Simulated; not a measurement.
Br III, 33 electrons, occupied as [Ar] 3d9.75 4s2 4p3 4f0.25 (fractional occupations, a model configuration). All-electron calculation, scalar-relativistic Kohn-Sham, PBEsol, spin-polarised, spherical densities, point nucleus; open shells are filled with parallel spins first. Program: a radial shooting solver on a logarithmic mesh with Libxc functionals.

Normalised radial functions P(r) = r R(r), r in bohr:

```
   r/bohr * 4s up, o 4p up (the largest magnitude, 0.914, reaches the edge; | marks zero, & curves that meet)
 0.006534                             o  *
 0.007607                             o  *
 0.008855                             o   *
  0.01031                             o   *
    0.012                             |o  *
  0.01397                             |o   *
   0.0164                             |o   *
  0.01909                             |o   *
  0.02222                             | o  *
  0.02587                             | o  *
  0.03012                             |  o*
  0.03506                             |  o*
  0.04081                             |  *o
  0.04751                             |*   o
  0.05531                             *    o
  0.06439                           * |     o
  0.07497                         *   |      o
  0.08727                       *     |      o
   0.1016                      *      |      o
   0.1183                     *       |      o
   0.1377                     *       |     o
   0.1603                      *      |   o
   0.1866                        *    |o
   0.2172                           o*|
   0.2529                        o    |   *
   0.2944                     o       |       *
   0.3428                  o          |           *
    0.399                 o           |             *
   0.4645                  o          |            *
   0.5408                     o       |        *
   0.6296                         o   |  *
   0.7329                        *    | o
   0.8532                *            |        o
   0.9933         *                   |              o
    1.156    *                        |                   o
    1.346  *                          |                       o
    1.567   *                         |                        o
    1.824       *                     |                      o
    2.141            *                |                   o
    2.492                 *           |              o
    2.902                      *      |          o
    3.378                         *   |     o
    3.933                           * |   o
    4.578                            *| o
     5.33                             *o
    6.205                             &
    7.223                             &
    8.409                             &
    9.789                             &
     11.4                             &
    13.27                             &
    15.44                             &
    17.98                             &
    20.93                             &
```

4s up: eigenvalue -45.764 eV, 3 radial nodes at r = 0.0548, 0.224, 0.668 bohr, <r> = 1.56 bohr, 90 % of the charge inside 2.29 bohr. 4p up: eigenvalue -31.753 eV, 2 radial nodes at r = 0.201, 0.697 bohr, <r> = 1.80 bohr, 90 % of the charge inside 2.66 bohr.

The run behind this took 0.29 s on one thread (processor not recorded).
